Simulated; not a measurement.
Starting geometry of a relaxation: C4H7F (intended: SMILES C/C=C(/C)F), torsions set: H6-C1-C2-C3 = 0 deg, F5-C3-C4-H10 = -120 deg.

```xyz
12

C      1.8210     0.0690     0.6309
C      0.4288    -0.3983     0.3338
C     -0.4439     0.3751    -0.3282
C     -1.8310    -0.1134    -0.6139
F     -0.0797     1.6169    -0.7500
H      1.9716     1.0930     0.2286
H      1.9944     0.0721     1.7278
H      2.5549    -0.6142     0.1545
H      0.1300    -1.3888     0.6673
H     -2.3568    -0.3373     0.3378
H     -1.7880    -1.0395    -1.2254
H     -2.4013     0.6654    -1.1631
```
Charge 0, spin multiplicity 1.

**Question.** Where does a relaxation with PBE0-D3(BJ)/def2-TZVP, restricted take it?

**Answer.** After 6 energy evaluations the energy has fallen by 15.53 kJ/mol and the intended bonds are there. The end point (Cs): first-order saddle, 214i cm⁻¹. The set torsions now read 0, -120°. The lowest imaginary mode moves mainly H11, H10, H12. The symmetry of the start probably held the run here.
Displaced along the imaginary mode, the structure relaxes by a further 10.53 kJ/mol and now the bonds are those of the previous point (now against before: another conformation, F–C–C–H torsions 59/180° against 0/120/180°). The end point (Cs): minimum. The set torsions now read 0, 180°.

Final geometry:
Bond lengths (Å): C1–C2 1.489, C1–H6 1.090, C1–H7 1.094, C1–H8 1.094, C2–C3 1.324, C2–H9 1.085, C3–C4 1.480, C3–F5 1.352, C4–H10 1.089, C4–H11 1.094, C4–H12 1.094; angles (°): C2–C1–H6 111.4, C2–C1–H7 111.0, C2–C1–H8 111.0, H6–C1–H7 108.2, H6–C1–H8 108.2, H7–C1–H8 106.8, C1–C2–C3 125.5, C1–C2–H9 118.4, C3–C2–H9 116.1, C2–C3–C4 128.5, C2–C3–F5 119.7, C4–C3–F5 111.8, C3–C4–H10 110.5, C3–C4–H11 110.5, C3–C4–H12 110.5, H10–C4–H11 108.9, H10–C4–H12 108.9, H11–C4–H12 107.4.

Bonds are judged by distance (1.2 times the sum of covalent radii, 1.32 for bridging hydrogen, 1.5 where pieces are held stiffly; atoms across a flat four-ring of two O, N, S or halogen bridges, and doubly bridged s-block atoms, are not joined).
